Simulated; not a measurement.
Isolated molecules relaxed with PBE0-D4/def2-TZVP; ΔE leaves out vibrations. CBS: MP2 limit from def2 TZ/QZ plus the TZ coupled-cluster correction, frozen cores. DFT in def2-TZVPP. For Se outer-core shells are correlated without core-valence functions, which leaves a few kJ/mol of doubt a bond. Scalar relativity is left out up to krypton. Each species was taken in one conformer, which may not be the lowest.

Reaction (formal exchange of groups at the Se–Si bond): `[SeH][SiH]1[NH][AlH]1` + `BC=C` → `C=CB[SeH]` + `[NH]1[AlH][SiH2]1`

CCSD(T)/CBS gives -0.15 eV.

Question: Another level gave -0.16 eV. Which?
A. PBE-D4/def2-TZVPP
B. LDA (SPW92)/def2-TZVPP
C. r2SCAN0/def2-TZVPP
D. BHLYP-D4/def2-TZVPP

Answer: C. r2SCAN0 -0.16, BHLYP-D4 -0.10, PBE-D4 -0.20, LDA (SPW92) -0.29 eV.

Largest T1 diagnostic among the species: 0.015.

Leaving LDA and LC-ωPBE aside and taking each functional with its dispersion term where it has one, the values, not all of them listed here, spread over 0.12 eV, from B97M-V to BHLYP-D4. LDA lies −0.08 eV from PBE without D4. From BLYP to BHLYP (50 % exact exchange), in def2-TZVPP and without D4, ΔE moves by +0.06 eV.

CCSD(T)/CBS has its own doubt, a few kJ/mol and more with outer-core shells, so smaller differences from it don't rank the levels.

Wall times of runs on species here (7 to 9 atoms): PBE-D4/def2-TZVPP single point (4 runs), 1.9 to 2.3 s each; PBE0-D4/def2-TZVP vibrational analysis (4 runs), 58 s to 2 min each. They ran on 2 to 4 threads of various Arm Neoverse and Intel Xeon processors (where recorded). Some hosts were shared, so the times are rough. The program was a development build.
